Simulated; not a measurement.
One change: `[SiH3][CH2][AlH][TeH]` becomes `[SiH3][CH2][AlH][Br]`.

PBE0-D4/def2-TZVP geometries, multiplicity 1. Each molecule was computed in one conformer, which needn't be the lowest.

Elements past krypton have def2 core potentials. Scalar relativity is left out up to krypton.

| property | `[SiH3][CH2][AlH][TeH]` |
| --- | --- |
| HOMO–LUMO gap (B3LYP/def2-TZVPP) / eV | 5.02 |
| HOMO energy (PBE/def2-TZVPP) / eV | -5.79 |
| size of the dipole moment (B3LYP/def2-TZVPP) / D | 1.26 |
| size of the dipole moment (ωB97M-V/def2-TZVPP) / D | 1.40 |
| HOMO–LUMO gap (PBE/def2-TZVPP) / eV | 3.72 |
| LUMO energy (ωB97M-V/def2-TZVPP) / eV | 0.25 |

Q: What does the change do to each property? (An estimate is asked.)

A: the program gave:
| property | `[SiH3][CH2][AlH][Br]` | shift |
| --- | --- | --- |
| HOMO–LUMO gap (B3LYP/def2-TZVPP) / eV | 6.22 | 1.20 |
| HOMO energy (PBE/def2-TZVPP) / eV | -6.84 | -1.05 |
| size of the dipole moment (B3LYP/def2-TZVPP) / D | 1.83 | 0.57 |
| size of the dipole moment (ωB97M-V/def2-TZVPP) / D | 1.86 | 0.46 |
| HOMO–LUMO gap (PBE/def2-TZVPP) / eV | 4.66 | 0.94 |
| LUMO energy (ωB97M-V/def2-TZVPP) / eV | 0.19 | -0.06 |

With PBE0 the HOMO falls by 1.31 eV and the LUMO falls by 0.07 eV, so the gap widens by about 1.24 eV. PBE moves the HOMO by -1.05 eV and ωB97M-V by -1.44 eV. Dipoles are sizes alone; their direction can turn.

B3LYP here is the variant with VWN-RPA as its local correlation; programs differ in this.

Spin–orbit coupling is left out; it splits and shifts lone-pair levels of the heavy atoms by tenths of an eV.

Positive LUMOs are unbound, so they and the gaps depend on the basis.

Wall times of runs on species here (10 to 11 atoms): PBE0-D4/def2-TZVPP single point (2 runs), 3.6 to 4.1 s each; wB97M-V/def2-TZVPP single point (2 runs), 14 to 16 s each; PBE0-D4/def2-TZVP relaxation (2 runs), 44 to 68 s each. They ran on 4 threads of Arm Neoverse V1. The hosts were shared, so the times are rough. The program was a development build.
